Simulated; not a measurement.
All-electron atom: neutral radium in [Rn] 7s2.

All-electron calculation, scalar-relativistic Kohn-Sham, PBE, spin-polarised, spherical densities, finite nucleus; Fermi nuclear charge, rms radius 5.7211 fm. Program: a radial shooting solver on a logarithmic mesh with Libxc functionals.

Energy parts (eV):
| part | energy |
|---|---|
| total | -679276.44 |
| kinetic | 784443.33 |
| electron-nucleus | -1707678.64 |
| Hartree | 255826.20 |
| exchange-correlation | -11867.33 |

Orbitals (lengths in bohr, moments of r in powers of bohr; r(90%) holds 90 % of the orbital's charge):
\begin{tabular}{lrrrr}
orbital & occ. & eigenvalue (eV) & r(90%) & <1/r> \\ \hline
1s & 2 & -104120.1 & 0.0269 & 113.5 \\
2s & 2 & -19137.31 & 0.0954 & 26.72 \\
2p & 6 & -16133.93 & 0.0922 & 22.83 \\
3s & 2 & -4747.386 & 0.232 & 9.882 \\
3p & 6 & -3903.133 & 0.241 & 8.773 \\
3d & 10 & -3117.903 & 0.226 & 8.180 \\
4s & 2 & -1164.671 & 0.492 & 4.293 \\
4p & 6 & -888.2800 & 0.533 & 3.815 \\
4d & 10 & -592.3675 & 0.569 & 3.443 \\
4f & 14 & -272.5500 & 0.605 & 3.087 \\
5s & 2 & -242.1704 & 1.03 & 1.891 \\
5p & 6 & -159.6477 & 1.18 & 1.633 \\
5d & 10 & -69.2236 & 1.46 & 1.322 \\
6s & 2 & -34.9211 & 2.39 & 0.7786 \\
6p & 6 & -16.5896 & 3.05 & 0.6120 \\
7s & 2 & -3.2795 & 6.94 & 0.2628 \\
\end{tabular}

The highest occupied level is 7s at -3.280 eV. The density falls to 0.001 e/bohr^3 at r = 5.51 bohr.

Run time: the calculation behind this needed 0.25 s (wall time) on one thread (processor not recorded).
